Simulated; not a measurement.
Bh+, 106 electrons, occupied as [Rn] 5f14 6d4 7p2 (not the ground configuration).

All-electron calculation, Dirac Kohn-Sham, BLYP, spin-unpolarised, spherical densities, finite nucleus; open shells fill j = l - 1/2 first; Fermi nuclear charge, rms radius 5.97 fm (estimated from 0.836 A^(1/3) + 0.57 fm). Program: a radial shooting solver on a logarithmic mesh with Libxc functionals.

Energy parts (eV):
total: -1137264.78
kinetic: 1547419.33
electron-nucleus: -3078159.90
Hartree: 410944.84
exchange-correlation: -17469.05

Orbitals (lengths in bohr, moments of r in powers of bohr; <r^-3> diverges for s and p1/2; r(90%) holds 90 % of the orbital's charge):
orbital  occ.  eigenvalue (eV)  r(90%)       <r^4>  <r^-3>      <r^2>
1s1/2       2        -169269.4  0.0202   8.337e-08       -  0.0001652
2s1/2       2        -33646.36  0.0706  0.00001033       -   0.002366
2p1/2       2        -32707.54  0.0600   5.526e-06       -   0.001554
2p3/2       4        -24315.34  0.0767  0.00001445   62100   0.002704
3s1/2       2        -8897.627   0.172   0.0003693       -    0.01551
3p1/2       2        -8445.889   0.164   0.0003014       -    0.01364
3p3/2       4        -6438.358   0.195   0.0006032   16500    0.01961
3d3/2       4        -5729.365   0.173   0.0003668    2980    0.01443
3d5/2       6        -5366.980   0.181   0.0004400    2063    0.01597
4s1/2       2        -2475.002   0.357    0.007022       -    0.07006
4p1/2       2        -2257.872   0.355    0.006842       -    0.06836
4p3/2       4        -1696.725   0.412     0.01250    4726    0.09295
4d3/2       4        -1356.902   0.411     0.01208   827.4    0.08906
4d5/2       6        -1262.026   0.426     0.01404   553.5    0.09625
4f5/2       6        -814.7605   0.412     0.01204   148.0    0.08407
4f7/2       8        -787.4115   0.419     0.01291   135.2    0.08728
5s1/2       2        -614.0920   0.700      0.1066       -     0.2768
5p1/2       2        -519.9154   0.721      0.1189       -     0.2900
5p3/2       4        -365.5123   0.839      0.2191    1291     0.3934
5d3/2       4        -228.0668   0.917      0.3090   199.8     0.4568
5d5/2       6        -205.7069   0.957      0.3653   130.6     0.4962
6s1/2       2        -107.2224    1.49       2.197       -      1.244
6p1/2       2         -76.1313    1.64       3.171       -      1.473
6p3/2       4         -48.3950    2.01       7.150   214.4      2.194
5f5/2       6         -48.3378    1.26       1.147   23.07     0.7968
5f7/2       8         -44.2518    1.30       1.294   20.55     0.8419
6d3/2       4         -15.2165    2.97       34.07   17.66      4.443
6d5/2       0         -13.3324    3.20       45.56   10.66      5.114
7p1/2       2          -9.8623    4.76       219.8       -      11.94
7p3/2       0          -7.2159    5.84       497.8   20.48      18.10

The highest occupied level is 7p1/2 at -9.862 eV. The configuration is held as typed, so some empty levels lie below it. Summed over all electrons, <r^2> = 77.99 bohr^2, which gives a Langevin (diamagnetic) susceptibility term of -61.8 x 10^-6 cm^3/mol. The density falls to 0.001 e/bohr^3 at r = 4.71 bohr. The electron density at the nucleus is 2.245e+07 e/bohr^3.

Timing: the calculation behind this took 0.21 s of wall time on one thread (processor not recorded).
